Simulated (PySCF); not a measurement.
Geometry (Å), X unknown:
```tsv
atom	x	y	z
X1	-0.10	0.34	-1.46
C2	0.31	-0.67	0.75
B3	1.04	-2.03	0.76
C4	-1.11	-0.45	0.67
C5	-1.35	0.93	0.65
C6	-0.09	1.60	0.73
C7	0.91	0.63	0.80
H8	2.24	-2.06	0.81
H9	0.39	-3.05	0.73
H10	-1.86	-1.24	0.62
H11	-2.33	1.42	0.57
H12	0.05	2.69	0.72
H13	1.99	0.82	0.86
Cl14	2.12	0.34	-2.25
Cl15	-1.13	2.21	-2.45
Cl16	-1.12	-1.52	-2.46
```

Total charge 0, multiplicity 1, PBE0-D3(BJ)/def2-SVP geometry.

GIAO shieldings of the other atoms, PBE0, x2c-TZVPall-2c with free s on X and pcSseg-1 elsewhere, two-component X2C with screened spin–orbit coupling, gas phase (PySCF).

| atoms | spin-free (ppm) | with spin–orbit (ppm) |
| --- | --- | --- |
| Cl14/Cl15/Cl16 | 541.8 | 575.7 |
| C2 | 53.2 | 52.1 |
| C4/C7 | 49.8 | 50.0 |
| C5/C6 | 58.4 | 58.1 |
| B3 | 31.3 | 31.6 |
| H8/H9 | 24.17 | 24.16 |
| H10/H13 | 23.94 | 23.93 |
| H11/H12 | 24.45 | 24.46 |

The difference holds spin–orbit coupling and the nuclei's own spin-dependent field terms, which count from fluorine on.

Problem. What is X, and roughly what is its own shielding with spin–orbit coupling?

Solution. X is hafnium (Hf); σ = 7706 ppm at X1. The compound is Hf(C5H4BH2)Cl3 (B[c-]12->[Hf+]345([Cl])([Cl])([Cl])<-[cH]([cH]->3[cH]->41)[cH]->52, C$_{5}$H$_{6}$BCl$_{3}$Hf).

Of two timed runs behind this (inputs of 16 atoms), the shorter took 6.1 min of wall time and the longer 24 min, on one thread of Arm Neoverse V1. The hosts were shared with other jobs, which can slow a run.
